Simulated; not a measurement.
The same group exchange along the group B, Al, Ga, In.

Calculated with an electronic-structure code (gas phase, PBE0-D4/def2-TZVP geometries, no zero-point term in ΔE). CCSD(T)/CBS is the MP2 limit (def2-TZVPP, def2-QZVPP) plus CCSD(T) − MP2 in def2-TZVPP, frozen cores. DFT in def2-TZVPP. def2 core potentials past Kr. For Ga, In outer-core shells are correlated without core-valence functions, which leaves a few kJ/mol of doubt a bond. Scalar relativity is left out up to krypton. Each species was taken in one conformer, which may not be the lowest.

```json
{"reaction": "`BC#C` + `COCOC=O` → `BOC` + `C#CCOC=O`", "MP2/CBS(def2) (kcal/mol)": "-29.0", "PBE-D4 (kcal/mol)": "-26.8", "CCSD(T)/CBS(def2) (kcal/mol)": "-27.7"}
{"reaction": "`C#[C][AlH2]` + `COCOC=O` → `C[O][AlH2]` + `C#CCOC=O`", "MP2/CBS(def2) (kcal/mol)": "-23.9", "PBE-D4 (kcal/mol)": "-22.5", "CCSD(T)/CBS(def2) (kcal/mol)": "-22.1"}
{"reaction": "`C#[C][GaH2]` + `COCOC=O` → `C[O][GaH2]` + `C#CCOC=O`", "MP2/CBS(def2) (kcal/mol)": "-11.7", "PBE-D4 (kcal/mol)": "-12.1", "CCSD(T)/CBS(def2) (kcal/mol)": "-10.4"}
{"reaction": "`C#[C][InH2]` + `COCOC=O` → `C[O][InH2]` + `C#CCOC=O`", "MP2/CBS(def2) (kcal/mol)": "-7.4", "PBE-D4 (kcal/mol)": "-8.0", "CCSD(T)/CBS(def2) (kcal/mol)": "-6.1"}
```

Largest T1 diagnostic: 0.017, for `C[O][InH2]`.

Wall-clock times of runs on species here (6 to 12 atoms): PBE0-D4/def2-TZVPP single point (10 runs), 0.8 to 4.9 s each; PBE0-D4/def2-TZVP vibrational analysis (8 runs), 25 s to 3.2 min each. They ran on 2 to 4 threads of various AMD EPYC and Arm Neoverse processors (where recorded). Some hosts were shared with other jobs. The program was a development build.
